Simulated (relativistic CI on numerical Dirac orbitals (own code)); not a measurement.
## Sensitivity of the levels of Mt XV to α and to the nuclear radius

These numbers are calculated, not measured: Dirac-Coulomb-Breit CI, separate exchange-only KLI orbitals for each configuration, derivatives by finite differences, unscaled Slater integrals, QED left out (own radial code, finite nucleus).

CI space (outside the closed core [Xe] 4f14 5d10 6p6): 5f9 6s2, 5f11, 5f10 6s, 5f10 7s, 5f9 7s2. Levels of other configurations are missing.

With x = (α/α₀)² − 1 an excitation energy changes as ω = ω₀ + qx; K = 2q/ω₀ is the relative enhancement. Terms are leading LS components, so labels can repeat. The field-shift factor is F = δν/δ⟨r²⟩ for the transition from the lowest level.

Lowest level 5f9 6s2 6H°_15/2.

```tsv
Level	ω₀ (cm⁻¹)	q (cm⁻¹)	K	F (GHz/fm²)
5f9 6s2 4F°_9/2	13766.0	-2431	-0.353	1.51
5f9 6s2 4G°_11/2	16974.4	1393	0.164	3.62
5f9 6s2 4D°_3/2	25039.8	-4230	-0.338	2.83
5f9 6s2 6H°_13/2	33433.8	35930	2.15	20.7
5f9 6s2 2D°_5/2	39064.8	2616	0.134	8.12
5f9 6s2 2F°_7/2	40610.0	12650	0.623	12.3
5f9 6s2 6F°_11/2	42318.9	36490	1.72	22.5
5f9 6s2 6H°_15/2	42414.1	26830	1.27	18.7
5f9 6s2 6F°_9/2	45515.6	36400	1.6	23
5f9 6s2 4F°_7/2	45796.3	33280	1.45	21.9
5f9 6s2 4D°_1/2	52727.3	33530	1.27	23.3
5f9 6s2 6F°_5/2	53746.4	36010	1.34	24.4
5f9 6s2 4K°_17/2	54360.9	29030	1.07	21.8
```

At this charge energies of transitions that change n are usually good to better than 1 %, and those within a shell (Δn = 0) to a few per cent. Terms inside the open d or f shell come out 10 to 20 % too wide with unscaled integrals. Levels and lines within the n = 5 or 6 shells can be off by up to 10 % or somewhat more, and those that change n by about 2 %, since core polarisation is missing.
